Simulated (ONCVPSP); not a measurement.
## Before and after: ONCV potential for Bk

| Item | Value |
| --- | --- |
| Element | Bk (Z = 97) |
| Generator | ONCVPSP 4.0.1 |
| Type | optimised norm-conserving Vanderbilt (ONCV) |
| Functional | Wu-Cohen |
| Relativity | scalar-relativistic |
| Frozen core | [Xe] 4f14 5d10 |
| Valence charge | 19 |
| Reference configuration | 5f9 6s2 6p6 (charge +2) |
| Partial waves | 6s: rc 1.40 bohr, ncon 5, nbas 8, qcut 3.8 1/bohr, 3 projectors, debl 3 Ha; 6p: rc 2.10 bohr, ncon 4, nbas 7, qcut 6.5 1/bohr, 3 projectors, debl 2.9 Ha; d scattering state at 0.07 Ha: rc 1.75 bohr, ncon 4, nbas 7, qcut 4.9 1/bohr, 2 projectors, debl 0.6 Ha; 5f: rc 1.15 bohr, ncon 4, nbas 7, qcut 9.8 1/bohr, 2 projectors, debl 1.8 Ha |
| Local potential | polynomial inside 1.15 bohr (lpopt 5, dvloc0 -1 Ha) |
| Core correction | polynomial model core, fcfact 0.7 |

In the d channel the program set the typed energies aside and used 0.050, 0.650 Ha.

All-electron outer shells of the reference configuration (Wu-Cohen, scalar-relativistic, ld1.x):

```
shell  level (eV)  outermost node (bohr)  outermost maximum (bohr)
   6p      -37.88                   0.80                      1.47
   5f      -17.62                   0.39                      0.89
```

Change: reference 5f9 6s2 6p6 7s1.5; wave 6s: rc 1.40 bohr, ncon 5, nbas 8, qcut 3.8 1/bohr, 3 projectors, debl 3 Ha becomes 6s+7s: rc 1.40 bohr, ncon 5, nbas 8, qcut 3.8 1/bohr, 3 projectors, debl 3 Ha.

Cutoffs: the cutoffs (Ha) at which the residual kinetic energy of the hardest occupied pseudo-wave falls to 1 and 0.1 mHa per electron; they do not see the model core or the augmentation charge, which bear on the density cutoff. Errors are all-electron minus pseudo energies relative to the spin-unpolarised reference configuration.

Problem. What does the change do?

Solution. The potential gets neither clearly harder nor softer (136 Ha and 159 Ha → 136 Ha and 159 Ha); both files keep a bound ghost (s); the lowest positive-energy flag moves from s at 10.5 eV to d at 57.6 eV.

| quantity | base | changed |
| --- | --- | --- |
| cutoff, loose | 136 Ha | 136 Ha |
| cutoff, tight | 159 Ha | 159 Ha |
| loose cutoff by channel | s 71 Ha, p 14 Ha, f 136 Ha | s 72 Ha, p 14 Ha, f 136 Ha |
| bound ghosts | s | s |
| GHOST(+) flags under 300 eV | s at 10.5 eV, d at 61.8 eV, p at 98.0 eV | d at 57.6 eV, p at 109.7 eV |
| largest error over its own tests, meV | +21 | +31 |
| s: phases at 1.42 bohr within 0.05 rad from the reference energy up to (Ha; the scan ends near 5) | to the end of the scan | to the end of the scan |
| p: phases at 2.13 bohr within 0.05 rad from the reference energy up to (Ha; the scan ends near 5) | to the end of the scan | to the end of the scan |
| d: phases at 1.77 bohr within 0.05 rad from the reference energy up to (Ha; the scan ends near 5) | 2.2 | 2.0 |
| f: phases at 1.17 bohr within 0.05 rad from the reference energy up to (Ha; the scan ends near 5) | to the end of the scan | to the end of the scan |
| rms error of d²Exc/dni dnj with the model core, mHa | 0.74 | 0.55 |

 A true bound ghost makes a file unfit for plane-wave use even where its test errors are small: the radial tests pick states by their node count and pass the ghost by.

Two timed runs behind this took 15 s of wall time each, on one thread (processor not recorded).
